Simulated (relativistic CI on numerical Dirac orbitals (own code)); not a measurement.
Electric-dipole transitions in Ds⁷⁴⁺

These numbers are calculated, not measured: Dirac-Coulomb-Breit CI, KLI orbitals optimised for each configuration, QED by a radiative potential, unscaled Slater integrals (own radial code, finite nucleus).

CI space (outside the closed core [Ar] 3d10): 4s2 4p6, 4s2 4p5 4d, 4s2 4p5 4f, 4s 4p6 4d, 4s 4p6 4f, 4s2 4p5 5s, 4p6 4d 4f, 4s2 4p5 5p, 4s2 4p5 5d, 4s 4p6 5s, 4s2 4p5 5f, 4s2 4p5 5g, 4s 4p6 5p, 4s2 4p5 6s, 4p6 4f 5s, 4s 4p6 5d, 4s2 4p5 6p, 4s 4p6 5f, 4s 4p6 5g, 4s2 4p5 6d, 4s2 4p5 6f, 4p6 4d2, 4p5 4d3, 4p5 4d2 4f, 4p5 4d2 5s, 4p5 4d2 5p, 4p6 4f2, 4p5 4d 4f2, 4p5 4f3, 4p5 4f2 5s, 4p5 4f2 5p, 4p6 4d 5s, 4p5 4d 4f 5s, 4p5 4d 5s2, 4p5 4d 5s 5p. Double excitations out of closed p, d and f shells are left out; levels of such configurations are missing from the list, as are those of other unlisted configurations, and high levels can miss mixing partners. These lack a partner that the ground configuration has and come out too high: 4s2 4p5 5d, 4s2 4p5 5f, 4s2 4p5 5g, 4s2 4p5 6s, 4s2 4p5 6p.

```tsv
λ vac (nm)	Lower	Upper	A (s⁻¹)	E lower (eV)	E upper (eV)
0.50984	4s2 4p5 4d 3F°_3 [4]	4s2 4p5 5f 3G_4 [53]	8.71e+13	297.10	2728.93
0.53677	4s2 4p5 4d 3F°_4 [6]	4s2 4p5 5f 3G_5 [57]	9.64e+13	441.73	2751.57
0.53856	4s2 4p5 4d 3D°_3 [8]	4s2 4p5 5f 3F_4 [61]	8.52e+13	455.49	2757.62
0.59617	4s2 4p5 4f 3G_3 [26]	4s2 4p5 5g 3H°_4 [329]	1.66e+14	1623.54	3703.23
0.59682	4s2 4p5 4f 3D_1 [10]	4s2 4p5 5g 3F°_2 [64]	1.38e+14	781.70	2859.10
0.59799	4s2 4p5 4f 3D_2 [12]	4s2 4p5 5g 3F°_3 [66]	1.29e+14	792.30	2865.65
0.59812	4s2 4p5 4f 3G_4 [11]	4s2 4p5 5g 3H°_5 [65]	1.65e+14	790.76	2863.65
0.59833	4s2 4p5 4f 3F_3 [13]	4s2 4p5 5g 3G°_4 [67]	1.47e+14	796.94	2869.12
0.60791	4s2 4p5 4f 3G_4 [29]	4s2 4p5 5g 3H°_5 [350]	1.68e+14	1675.33	3714.84
0.60810	4s2 4p5 4f 3D_3 [28]	4s2 4p5 5g 3F°_4 [346]	1.63e+14	1674.51	3713.40
0.60886	4s2 4p5 4f 3G_5 [14]	4s2 4p5 5g 3H°_6 [68]	1.68e+14	834.97	2871.32
0.60895	4s2 4p5 4f 1F_3 [15]	4s2 4p5 5g 1G°_4 [69]	1.54e+14	840.92	2876.96
0.60980	4s2 4p5 4f 3F_4 [16]	4s2 4p5 5g 3G°_5 [71]	1.57e+14	847.09	2880.27
0.61029	4s2 4p5 4f 1D_2 [17]	4s2 4p5 5g 1F°_3 [70]	1.50e+14	847.56	2879.13
1.0684	4s2 4p6 1S_0 [1]	4s2 4p5 4d 3D°_1 [19]	4.08e+13	0.00	1160.49
1.1542	4s2 4p5 4d 3F°_3 [4]	4s 4p6 4d 3D_2 [23]	2.99e+13	297.10	1371.26
1.1561	4s2 4p5 4f 3G_4 [11]	4s 4p6 4f 3F°_3 [31]	2.79e+13	790.76	1863.16
1.1562	4s2 4p5 4f 3G_5 [14]	4s 4p6 4f 3F°_4 [34]	2.70e+13	834.97	1907.34
1.1569	4s2 4p5 4d 3F°_4 [6]	4s 4p6 4d 3D_3 [24]	2.69e+13	441.73	1513.41
2.5477	4s2 4p6 1S_0 [1]	4s2 4p5 4d 1P°_1 [9]	5.45e+12	0.00	486.65
```

Terms are leading LS components. Brackets give the number of a level in order of energy, since labels repeat. The list gives strong lines, with weight on those to low levels, without lines whose two gauges differ by over a factor of 2.5, among the lowest 400 of 2891 levels, so that lines to higher ones, which can be the strongest, are missing. Levels whose partners in the same complex of configurations lie outside the list can be far off, and so can their lines. Rates are taken at the computed energies, electric ones in the length gauge.

At this charge energies of transitions that change n are usually good to better than 1 %, and those within a shell (Δn = 0) to a few per cent.

LS names give the leading component of a level, which can be under half, so a name can repeat, a term be missing and a line seem to break the LS rules.

Cost: the run behind this took 6.7 s (wall time) on one thread of Intel Xeon Platinum 8259CL (Skylake/Cascade Lake). The host was shared with other jobs, which can slow a run.
